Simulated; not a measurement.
Computed with an electronic-structure code on PBE0-D4/def2-TZVP structures; ΔE is electronic, products minus reactants. CCSD(T)/CBS adds triple-zeta CCSD(T) − MP2 to the extrapolated MP2 energy (def2 sets, frozen cores). This one scheme is used for every species. Functionals use def2-TZVPP. Elements past krypton have def2 core potentials. For In outer-core shells are correlated without core-valence functions, which leaves a few kJ/mol of doubt a bond. Each species was taken in one conformer, which may not be the lowest.

`[OH][In]([OH])[O][SiH3]` + `CN(C)[Si]Cl` → `C[N](C)[In]([OH])[O][SiH3]` + `O[Si]Cl`  (redistribution)

```csv
species,PBE0-D4 energy (Eh)
`[OH][In]([OH])[O][SiH3]`,-708.14189
`CN(C)[Si]Cl`,-883.96047
`C[N](C)[In]([OH])[O][SiH3]`,-766.80841
`O[Si]Cl`,-825.29511
```

Task: Work out ΔE.

Result: ΔE = (-766.80841) + (-825.29511) − (-708.14189) − (-883.96047) = -0.00116 Eh = -0.7 kcal/mol. CCSD(T)/CBS gives -1.6 kcal/mol.

Largest T1 diagnostic among the species: 0.016.

At CCSD(T), def2-SVP lies +1.3 kcal/mol from the extrapolated value and def2-TZVPP −0.1 kcal/mol. From PBE to PBE0 (25 % exact exchange), in def2-TZVPP and without D4, ΔE moves by −0.9 kcal/mol.

Wall times of runs on species here: PBE0-D4/def2-TZVP vibrational analysis (3 runs), 26 s to 3.1 min each. They ran on 2 to 4 threads of Arm Neoverse V1 (where recorded). Some shared hosts; development build.
